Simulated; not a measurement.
Input (PBE0/def2-TZVP):

Input:
```yaml
crystal:
  periodic: [false, false, false]
  atoms:
    - {symbol: Zr, position_ang: [-0.00000000, -0.00000000, -0.28629840]}
    - {symbol: O, position_ang: [0.00000000, 0.00000000, 1.43149202]}
basis:
  gaussian:
    orbitals: def2-TZVP
hamiltonian:
  xc: {name: PBE0}
relax: {f_tol: 0.003, max_steps: 100}
```

End of the output:

```
integrals: 0.01 GiB planned
550 factors; their error is unknown
mean field: 0.16 GiB planned
mean field evaluation 1: about -3312.9769 eV, gradient 7.8e1 eV
mean field evaluation 2: about -3103.8539 eV, gradient 2.5e2 eV
mean field evaluation 4: about -3324.3894 eV, gradient 9.4e0 eV
mean field evaluation 8: about -3324.6025 eV, gradient 4.2e-2 eV
mean field evaluation 16: about -3324.6320 eV, gradient 3.9e-5 eV
mean field -3324.63197787 eV, -122.1779716702 hartree, gradient 3.8e-5 eV, S^2 0.000000; 0 other end points of the search recorded, 0 dependent functions left out
the calculation of the forces begins
reference -3324.63200513 eV, -122.1779726721 hartree; 10, 10 occupied and 61, 61 virtual orbitals, 550 factors
relax step   1: F+E_penalty+E_count = -3324.63197787 eV  Δ(F+E_penalty+E_count) = +0.000e0 eV  max|allowed force component| = 7.353e-1 eV/Å  Δτ_max = 0.0000 Å  (30 SCF iters, accepted)
these checks for a lower state are left out or cut short: starts, cluster_reference, orbital_swaps, neighbouring_geometries, increment
integrals: 0.01 GiB planned
550 factors; their error is unknown
mean field: 0.16 GiB planned
mean field -3324.63717066 eV, -122.1781625016 hartree, gradient 6.3e-6 eV, S^2 0.000000; 0 other end points of the search recorded, 0 dependent functions left out
the calculation of the forces begins
reference -3324.63719780 eV, -122.1781634991 hartree; 10, 10 occupied and 61, 61 virtual orbitals, 550 factors
relax step   2: F+E_penalty+E_count = -3324.63717066 eV  Δ(F+E_penalty+E_count) = -5.193e-3 eV  max|allowed force component| = 8.113e-2 eV/Å  Δτ_max = 0.0063 Å  (33 SCF iters, accepted)
these checks for a lower state are left out or cut short: starts, cluster_reference, orbital_swaps, neighbouring_geometries, increment
integrals: 0.01 GiB planned
550 factors; their error is unknown
mean field: 0.16 GiB planned
mean field evaluation 32: about -3324.6372 eV, gradient 6.6e-6 eV
mean field -3324.63723214 eV, -122.1781647610 hartree, gradient 6.6e-6 eV, S^2 0.000000; 0 other end points of the search recorded, 0 dependent functions left out
the calculation of the forces begins
reference -3324.63725927 eV, -122.1781657580 hartree; 10, 10 occupied and 61, 61 virtual orbitals, 550 factors
relax step   3: F+E_penalty+E_count = -3324.63723214 eV  Δ(F+E_penalty+E_count) = -6.148e-5 eV  max|allowed force component| = 9.613e-4 eV/Å  Δτ_max = 0.0008 Å  (34 SCF iters, accepted)
integrals: 0.01 GiB planned
550 factors; their error is unknown
mean field: 0.16 GiB planned
mean field -3324.63723214 eV, -122.1781647610 hartree, gradient 6.5e-6 eV, S^2 0.000000; 1 other end points of the search recorded, 0 dependent functions left out
the calculation of the forces begins
reference -3324.63725927 eV, -122.1781657580 hartree; 10, 10 occupied and 61, 61 virtual orbitals, 550 factors
Total energy: -3324.63725927 eV, -122.1781657580 hartree
Atom 0 at    -0.000000    -0.000000    -0.279222 Å, force    -0.000000    -0.000000    -0.000961 eV/Å
Atom 1 at     0.000000     0.000000     1.424416 Å, force     0.000000     0.000000     0.000961 eV/Å
Dipole moment:    -0.000000     0.000000    -0.516063 e Å
```
